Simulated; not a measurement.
Two structures of C2H9AlFN, singlet, reached by relaxing down either side of one saddle point (PBE0-D4/def2-TZVP). Energies are electronic, without zero-point energy. Basis: def2-TZVPP and def2-QZVPP; cores frozen in the correlated methods. Extrapolation: Hartree–Fock as exp(−7.88 √X), correlation as X^−2.97. First:

Al1  (0.137, 0.554, 0.041)
C2  (1.890, -0.288, 0.313)
C3  (-0.752, 0.491, -1.710)
F4  (-0.127, 1.967, 0.926)
H5  (-0.609, -1.150, 1.892)
N6  (-1.118, -0.574, 1.229)
H7  (2.202, -0.284, 1.364)
H8  (2.674, 0.236, -0.243)
H9  (1.912, -1.329, -0.032)
H10  (-1.787, 0.847, -1.672)
H11  (-0.767, -0.519, -2.136)
H12  (-0.235, 1.124, -2.439)
H13  (-1.752, -1.172, 0.710)
H14  (-1.669, 0.096, 1.757)
(Å)

Second:

```
14
angstrom
Al -0.8375 0.7612 0.1647
C 1.9671 -0.6001 0.4949
C -0.7554 0.3961 -1.7359
F -0.1240 2.1226 0.7865
H 1.0784 -1.0463 0.9486
N -1.7640 -0.2094 1.3089
H 2.8430 -0.9621 1.0330
H 1.9356 0.4881 0.5764
H 2.0355 -0.8935 -0.5520
H -1.5418 0.9366 -2.2718
H -0.8872 -0.6677 -1.9513
H 0.1999 0.7126 -2.1618
H -2.2879 -1.0349 1.0703
H -1.8618 -0.0032 2.2895
```

Q: Which bonds change from the first to the second?

A: C₂H₆AlF ([CH3][Al]([CH3])[F]) + NH₃ → CH₅AlFN ([CH3][Al]([NH2])[F]) + CH₄; bonds formed: C2–H5; dative contacts that become bonds: Al1–N6; bonds broken: Al1–C2, H5–N6.

Q: Give the saddle point's structure and its height above each. (Judge from chemistry; the value comes from the calculation.)

A: By the calculation: 1.495 eV above the first and 1.381 eV above the second (CCSD(T) at an estimated basis limit (MP2 extrapolated from triple and quadruple zeta, plus CCSD(T) − MP2 in triple zeta)).
Al1  (-0.259, 0.660, 0.062)
C2  (1.513, -0.472, 0.516)
C3  (-0.703, 0.489, -1.820)
F4  (-0.054, 2.158, 0.762)
H5  (0.237, -0.707, 1.109)
N6  (-1.079, -0.506, 1.314)
H7  (2.017, -0.716, 1.455)
H8  (2.041, 0.424, 0.157)
H9  (1.703, -1.273, -0.201)
H10  (-1.641, 1.002, -2.054)
H11  (-0.819, -0.557, -2.121)
H12  (0.069, 0.927, -2.459)
H13  (-1.701, -1.255, 1.044)
H14  (-1.324, -0.173, 2.237)
(Å)

T1 diagnostic: at most 0.011. The start structure is not quite a true minimum (one mode of 31i cm⁻¹).

The step is the kind of exchange with an N–H group that builds nitride films in atomic layer and chemical vapour deposition.

Labels in which every atom is bracketed show which atoms are joined, not bond orders.

For scale, one of the runs: CCSD(T)/def2-TZVPP, 292 basis functions, launched by `dft run in.yaml --threads 8 --pin off --events-out ev --progress --plain --max-ram 19148MiB`. Hardware: 8 CPU threads of an Arm Neoverse V1, shared host. Wall time 2.5 min; peak host memory 9.5 GiB.
